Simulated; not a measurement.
Input (B3LYP-D3(BJ)/def2-TZVP) for BiF3 in an excited triplet state, at that state's planar D3h geometry (the ground state is a pyramidal singlet):

Input:
```yaml
crystal:
  periodic: [false, false, false]
  atoms:
    - {symbol: Bi, position_ang: [0.00000000, -0.00000000, 0.00000000]}
    - {symbol: F, position_ang: [-1.73297608, -1.14048650, 0.05547693]}
    - {symbol: F, position_ang: [-0.05353946, 1.99693961, 0.56245796]}
    - {symbol: F, position_ang: [1.78651554, -0.85645311, -0.61793489]}
basis:
  gaussian:
    orbitals: def2-TZVP
hamiltonian:
  xc: b3lyp
  dispersion: d3bj
magnetization: {spin_polarized: true, initial_magnetization: 2}
phonons: {temperatures: {t_min: 298.15, t_max: 298.15, t_step: 100}}
```

Output:

```
WARN dft: RAYON_NUM_THREADS=1 ignored (pool sized by the plan → 1); use --threads N
Functional definition: B3LYP
integrals: 0.05 GiB planned
873 factors; their error is unknown
mean field: 0.66 GiB planned
mean field evaluation 1: about -13990.1435 eV, gradient 4.2e1 eV
mean field evaluation 2: about -13969.6931 eV, gradient 9.2e1 eV
mean field evaluation 4: about -13995.5931 eV, gradient 8.7e-1 eV
mean field evaluation 8: about -13995.5923 eV, gradient 8.5e-2 eV
mean field evaluation 16: about -13995.6810 eV, gradient 1.2e-4 eV
mean field -13995.68101345 eV, -514.3317906311 hartree, gradient 1.6e-5 eV, S^2 2.012507; 0 other end points of the search recorded, 0 dependent functions left out
the calculation of the forces begins
reference -13995.68122474 eV, -514.3317983959 hartree; 26, 24 occupied and 117, 119 virtual orbitals, 873 factors
these checks for a lower state are left out or cut short: stability, starts, cluster_reference, orbital_swaps, neighbouring_geometries, increment
integrals: 0.05 GiB planned
873 factors; their error is unknown
mean field: 0.66 GiB planned
mean field -13995.68096224 eV, -514.3317887492 hartree, gradient 2.3e-6 eV, S^2 2.012507; 0 other end points of the search recorded, 0 dependent functions left out
the calculation of the forces begins
reference -13995.68117354 eV, -514.3317965142 hartree; 26, 24 occupied and 117, 119 virtual orbitals, 873 factors
these checks for a lower state are left out or cut short: stability, starts, cluster_reference, orbital_swaps, neighbouring_geometries, increment
integrals: 0.05 GiB planned
873 factors; their error is unknown
mean field: 0.66 GiB planned
mean field evaluation 32: about -13995.6810 eV, gradient 9.3e-7 eV
mean field -13995.68096497 eV, -514.3317888495 hartree, gradient 2.3e-6 eV, S^2 2.012507; 0 other end points of the search recorded, 0 dependent functions left out
the calculation of the forces begins
reference -13995.68117626 eV, -514.3317966140 hartree; 26, 24 occupied and 117, 119 virtual orbitals, 873 factors
these checks for a lower state are left out or cut short: stability, starts, cluster_reference, orbital_swaps, neighbouring_geometries, increment
integrals: 0.05 GiB planned
873 factors; their error is unknown
mean field: 0.66 GiB planned
mean field -13995.68099031 eV, -514.3317897806 hartree, gradient 2.3e-6 eV, S^2 2.012483; 0 other end points of the search recorded, 0 dependent functions left out
the calculation of the forces begins
reference -13995.68120161 eV, -514.3317975459 hartree; 26, 24 occupied and 117, 119 virtual orbitals, 873 factors
these checks for a lower state are left out or cut short: stability, starts, cluster_reference, orbital_swaps, neighbouring_geometries, increment
integrals: 0.05 GiB planned
873 factors; their error is unknown
mean field: 0.66 GiB planned
mean field -13995.68100790 eV, -514.3317904270 hartree, gradient 2.3e-6 eV, S^2 2.012530; 0 other end points of the search recorded, 0 dependent functions left out
the calculation of the forces begins
reference -13995.68121917 eV, -514.3317981912 hartree; 26, 24 occupied and 117, 119 virtual orbitals, 873 factors
these checks for a lower state are left out or cut short: stability, starts, cluster_reference, orbital_swaps, neighbouring_geometries, increment
integrals: 0.05 GiB planned
873 factors; their error is unknown
mean field: 0.66 GiB planned
mean field -13995.68098801 eV, -514.3317896962 hartree, gradient 2.3e-6 eV, S^2 2.012547; 0 other end points of the search recorded, 0 dependent functions left out
the calculation of the forces begins
reference -13995.68119928 eV, -514.3317974600 hartree; 26, 24 occupied and 117, 119 virtual orbitals, 873 factors
these checks for a lower state are left out or cut short: stability, starts, cluster_reference, orbital_swaps, neighbouring_geometries, increment
integrals: 0.05 GiB planned
873 factors; their error is unknown
mean field: 0.66 GiB planned
mean field -13995.68095788 eV, -514.3317885889 hartree, gradient 2.3e-6 eV, S^2 2.012466; 0 other end points of the search recorded, 0 dependent functions left out
the calculation of the forces begins
reference -13995.68116920 eV, -514.3317963546 hartree; 26, 24 occupied and 117, 119 virtual orbitals, 873 factors
these checks for a lower state are left out or cut short: stability, starts, cluster_reference, orbital_swaps, neighbouring_geometries, increment
integrals: 0.05 GiB planned
873 factors; their error is unknown
mean field: 0.66 GiB planned
mean field evaluation 64: about -13995.5962 eV, gradient 2.2e-1 eV
mean field -13995.68101303 eV, -514.3317906156 hartree, gradient 2.3e-6 eV, S^2 2.012506; 0 other end points of the search recorded, 0 dependent functions left out
the calculation of the forces begins
reference -13995.68122432 eV, -514.3317983802 hartree; 26, 24 occupied and 117, 119 virtual orbitals, 873 factors
these checks for a lower state are left out or cut short: stability, starts, cluster_reference, orbital_swaps, neighbouring_geometries, increment
integrals: 0.05 GiB planned
873 factors; their error is unknown
mean field: 0.66 GiB planned
mean field -13995.68101134 eV, -514.3317905536 hartree, gradient 2.3e-6 eV, S^2 2.012507; 0 other end points of the search recorded, 0 dependent functions left out
the calculation of the forces begins
reference -13995.68122264 eV, -514.3317983185 hartree; 26, 24 occupied and 117, 119 virtual orbitals, 873 factors
Total energy: -13995.77864988 eV, -514.3353787036 hartree
Atom 0 at     0.000000     0.000000     0.000000 Å, force    -0.000751    -0.000494     0.000024 eV/Å
Atom 1 at    -1.732976    -1.140486     0.055477 Å, force     0.000348     0.000229    -0.000011 eV/Å
Atom 2 at    -0.053539     1.996940     0.562458 Å, force     0.000637    -0.000543    -0.000286 eV/Å
Atom 3 at     1.786516    -0.856453    -0.617935 Å, force    -0.000235     0.000808     0.000273 eV/Å
Dipole moment:    -0.000001    -0.000001     0.000000 e Å
Vibrations: 58.04 58.33 160.99 445.40 445.58 466.52 cm⁻¹, zero-point energy 0.101348 eV
```
